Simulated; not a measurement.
The numbers below are computed, except where a source is named.
All-electron atom: Ra LX in [Ar] 3d10 4s1 (the NIST ground configuration).

Code: a radial shooting solver on a logarithmic mesh with Libxc functionals. Model: scalar-relativistic Kohn-Sham, PBEsol, spin-unpolarised, spherical densities, finite nucleus; Fermi nuclear charge, rms radius 5.7211 fm.

Energy parts (hartree):
| part | energy |
|---|---|
| total | -22044.5680 |
| kinetic | 25845.7305 |
| electron-nucleus | -51122.4029 |
| Hartree | 3525.4386 |
| exchange-correlation | -293.3341 |

Orbitals (lengths in bohr, moments of r in powers of bohr; r(max) is where P^2 peaks):
| orbital | occ. | eigenvalue (hartree) | <r> | <r^2> | <r^4> | r(max) |
|---|---|---|---|---|---|---|
| 1s | 2 | -3956.588 | 0.01457 | 0.0002964 | 2.475e-07 | 0.008788 |
| 2s | 2 | -831.8500 | 0.06109 | 0.004434 | 0.00003426 | 0.05161 |
| 2p | 6 | -721.8761 | 0.05623 | 0.003871 | 0.00002977 | 0.04356 |
| 3s | 2 | -296.2262 | 0.1549 | 0.02741 | 0.001118 | 0.1444 |
| 3p | 6 | -264.9575 | 0.1570 | 0.02852 | 0.001252 | 0.1455 |
| 3d | 10 | -237.3033 | 0.1416 | 0.02327 | 0.0009179 | 0.1181 |
| 4s | 1 | -147.7058 | 0.3036 | 0.1038 | 0.01487 | 0.3019 |
| 4p | 0 | -135.7749 | 0.3140 | 0.1117 | 0.01745 | 0.3133 |
| 5s | 0 | -88.53026 | 0.5029 | 0.2831 | 0.1070 | 0.5244 |

The highest occupied level is 4s at -4019.3 eV. The electron density at the nucleus is 4.829e+06 e/bohr^3 (large components only). Summed over all electrons, <r^2> = 0.5951 bohr^2, which gives a Langevin (diamagnetic) susceptibility term of -0.471 x 10^-6 cm^3/mol. For comparison, the ionisation energy in NIST's Atomic Spectra Database is 4040 eV (semi-empirical). In exact Kohn-Sham theory the highest level is minus the ionisation energy, but local and semilocal functionals leave it too shallow, through self-interaction and a potential that decays too fast; potentials with the right tail come closer. The density falls to 0.001 e/bohr^3 at r = 0.71 bohr.

Beside tabulated values, note that spin-unpolarised runs miss the spin-polarisation part of the exchange energy of open shells, and scalar-relativistic runs lack spin-orbit coupling.

Time and hardware: the calculation behind this took 0.09 s of wall time on one thread (processor not recorded).
